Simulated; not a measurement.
A set of 12 reactions (redistribution), with CCSD(T)/CBS values in kJ/mol:

| reaction | ΔE |
| --- | --- |
| `C=CS[SiH2]N` + `C=N[SiH2]N` → `C=CS[SiH3]` + `N/C=N/[SiH2]N` | 43.7 |
| `F[SiH2][AlH2]` + `B[O][GaH2]` → `[AlH2][O][GaH2]` + `B[SiH2]F` | -6.9 |
| `O=[C]1[CH2][Al]1[OH]` + `O[SiH](Cl)Cl` → `O=[C]1[CH2][AlH]1` + `O[Si](O)(Cl)Cl` | 32.8 |
| `C#C[SiH2]C(=O)O` + `OC[SiH2][SeH]` → `O=C(O)[SiH2][SeH]` + `C#C[SiH2]CO` | -4.7 |
| `[SiH3][AlH][Br]` + `C[CH]([AlH2])BF` → `C[CH]([AlH2])[AlH][SiH3]` + `FBBr` | 109.3 |
| `C[CH2][Mg][CH3]` + `F[Si@H]1O[C@@H]1Cl` → `C[CH2][Mg][Cl]` + `C[C@H]1O[Si@H]1F` | -249.8 |
| `F[Si](F)(F)S` + `O[SiH2]O[SiH2]S` → `F[Si](F)(S)S` + `O[SiH2]O[SiH2]F` | 6.3 |
| `O[SiH2][SiH](O)[SiH3]` + `BBO` → `BB[SiH2]O` + `O[SiH](O)[SiH3]` | -5.3 |
| `CN[SiH2]Cl` + `N[CH](F)[SnH3]` → `NC(F)[SiH2]Cl` + `C[NH][SnH3]` | 61.7 |
| `BC([SiH3])BCl` + `OC(F)S[SiH3]` → `OC(F)BCl` + `BC([SiH3])S[SiH3]` | 71.7 |
| `C[SiH2]SS` + `[F][Ga]([F])[Cl]` → `SS[SiH2]Cl` + `[CH3][Ga]([F])[F]` | -7.8 |
| `F[Si](F)(F)S` + `O[SiH](O)N[SiH](Cl)Cl` → `O[SiH](O)N[Si](F)(F)F` + `S[SiH](Cl)Cl` | -14.6 |

Computed with an electronic-structure code on PBE0-D4/def2-TZVP structures; ΔE is electronic, products minus reactants. CCSD(T)/CBS adds triple-zeta CCSD(T) − MP2 to the extrapolated MP2 energy (def2 sets, frozen cores). This one scheme is used for every species. Functionals use def2-TZVPP. B3LYP here is the variant with VWN-RPA as its local correlation; programs differ in this. Elements past krypton have def2 core potentials. For Br, Ga, Mg, Se, Sn outer-core shells are correlated without core-valence functions, which leaves a few kJ/mol of doubt a bond. Scalar relativity is left out up to krypton. Each species was taken in one conformer, which may not be the lowest. Close contacts that the SMILES don't draw, and that count in the energies: H···B 1.34 Å in `BB[SiH2]O`.

(1) Give the mean, mean absolute and largest difference (level minus CCSD(T)/CBS, kJ/mol) for: PBE-D4, r2SCAN-D4, PBE0-D4, ωB97M-V, B2PLYP, PBE0, B3LYP, HF/def2-TZVPP, MP2/def2-TZVPP, CCSD/def2-TZVPP, CCSD(T)/def2-TZVPP, MP2/def2-QZVPP, SCS-MP2/def2-QZVPP, CCSD/CBS(def2). (Estimate.)

The largest T1 diagnostic in the set is 0.021, for `O=[C]1[CH2][AlH]1` (customary mark 0.02).

CCSD(T)/CBS is a level of theory with its own doubt, and the functionals carry their triple-zeta basis error, so these figures describe this set and don't rank the functionals.

Answers

(1) The program gave:
```
             level  mean  mean absolute  largest
            PBE-D4   0.0            6.6    -22.6
         r2SCAN-D4  -0.8            4.6    -17.9
           PBE0-D4   0.3            4.6    -19.0
           ωB97M-V   0.2            2.1     -7.1
            B2PLYP   1.1            3.8     13.4
              PBE0   0.7            4.8    -20.2
             B3LYP   1.9            5.9     22.8
     HF/def2-TZVPP   5.0           15.8     79.0
    MP2/def2-TZVPP  -0.5            3.3     -9.6
   CCSD/def2-TZVPP   1.9            3.6     18.2
CCSD(T)/def2-TZVPP   1.3            2.2      9.6
    MP2/def2-QZVPP  -1.3            3.1    -14.1
SCS-MP2/def2-QZVPP   0.1            2.4      6.0
    CCSD/CBS(def2)   0.6            2.6     11.5
```

Wall-clock times of runs on species here (4 to 15 atoms): PBE-D4/def2-TZVPP single point (47 runs), 1.1 to 6.5 s each on 2 to 4 threads, plus one NVIDIA H100 GPU for 2 of the runs; r2SCAN-D4/def2-TZVPP single point (47 runs), 1.8 to 11 s each on 2 to 4 threads, plus one NVIDIA H100 GPU for 2 of the runs; wB97M-V/def2-TZVPP single point (47 runs), 3.9 to 25 s each on 2 to 4 threads, plus one NVIDIA H100 GPU for 2 of the runs; MP2/def2-QZVPP single point (43 runs), 5.5 to 55 s each on 2 to 4 threads, plus one NVIDIA H100 GPU for 2 of the runs; PBE0-D4/def2-TZVP relaxation (47 runs), 6.5 s to 2.9 min each on 2 to 4 threads, plus one NVIDIA H100 GPU for 3 of the runs; PBE0-D4/def2-TZVP vibrational analysis (34 runs), 31 s to 5.7 min each on 2 to 4 threads, plus one NVIDIA H100 GPU for 2 of the runs. They ran on various AMD EPYC, Arm Neoverse and Intel Xeon processors (where recorded). Some hosts and some GPUs were shared, and the program was a development build.
